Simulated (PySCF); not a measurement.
Bonds: Cu1-C2 1.809 Å, Cu1-N4 1.831 Å, C2-O3 1.130 Å, N4-Si5 1.727 Å, N4-Si6 1.728 Å. Si5 carries H7, H8, H9; Si6 carries H10, H11, H12.

Geometry: PBE0-D3(BJ)/def2-SVP; GIAO absolute shieldings from PySCF 2.14.0 with density-fitted response routines, gas phase, non-relativistic, averaged over equivalent atoms.

At B3LYP/pcSseg-1 (pcSseg-2 on Cu) (202 basis functions, 30 s wall time on 1 thread of an Arm Neoverse V1, shared host):
| atoms | σ (ppm) |
| --- | --- |
| Cu1 | 688.3 |
| C2 | 2.1 |
| O3 | -50.0 |
| N4 | 241.0 |
| Si5/Si6 | 400.5 |
| H7/H8/H9/H10/H11/H12 | 26.55 |

Problem. What do these become at PBE0/pcSseg-1 (pcSseg-2 on Cu)?

Solution. 
| atoms | σ at PBE0/pcSseg-1 (pcSseg-2 on Cu) | change |
| --- | --- | --- |
| Cu1 | 720.5 | +32.2 |
| C2 | 6.1 | +4.0 |
| O3 | -48.5 | +1.5 |
| N4 | 254.6 | +13.6 |
| Si5/Si6 | 409.7 | +9.2 |
| H7/H8/H9/H10/H11/H12 | 26.35 | -0.20 |

The largest change is at Cu1 (Cu bonded to C, N). Cost: 202 basis functions, 45 s wall time on 1 thread of an Arm Neoverse V1, shared host.
